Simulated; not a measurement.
`C#C[O][AlH][CH3]` + `FB[SeH]` → `C#C[Se]BF` + `[CH3][AlH][OH]`  (substitution at a C–O bond)

Calculated with an electronic-structure code (gas phase, PBE0-D4/def2-TZVP geometries, no zero-point term in ΔE). CBS: MP2 limit from def2 TZ/QZ plus the TZ coupled-cluster correction, frozen cores. DFT in def2-TZVPP. For Se outer-core shells are correlated without core-valence functions, which leaves a few kJ/mol of doubt a bond. Scalar relativity is left out up to krypton. Each species was taken in one conformer, which may not be the lowest.

CCSD(T)/CBS gives -39.3 kJ/mol.

Question: Another level gave -25.5 kJ/mol. Which?
A. r2SCAN-D4/def2-TZVPP
B. CCSD(T)/def2-TZVPP
C. B2PLYP/def2-TZVPP
D. HF/def2-TZVPP

Answer: A. r2SCAN-D4 -25.5, HF/def2-TZVPP -17.6, CCSD(T)/def2-TZVPP -39.0, B2PLYP -32.7 kJ/mol.

Largest T1 diagnostic among the species: 0.013.

At CCSD(T), def2-SVP lies +25.9 kJ/mol from the extrapolated value and def2-TZVPP +0.4 kJ/mol. From BLYP to BHLYP (50 % exact exchange), in def2-TZVPP and without D4, ΔE moves by +3.9 kJ/mol. In def2-TZVPP, CCSD(T) changes the Hartree–Fock value by −21.4 kJ/mol (the triples alone add −2.8 kJ/mol) and MP2 changes it by −30.1 kJ/mol.

CCSD(T)/CBS has its own doubt, a few kJ/mol and more with outer-core shells, so smaller differences from it don't rank the levels.

Wall times of runs on species here (5 to 10 atoms): PBE0-D4/def2-TZVPP single point (4 runs), 1.6 to 4.3 s each; PBE0-D4/def2-TZVP vibrational analysis (4 runs), 41 s to 3.7 min each. They ran on 2 threads of Arm Neoverse V1 or Intel Xeon Platinum 8259CL (where recorded). Some hosts were shared with other jobs. The program was a development build.
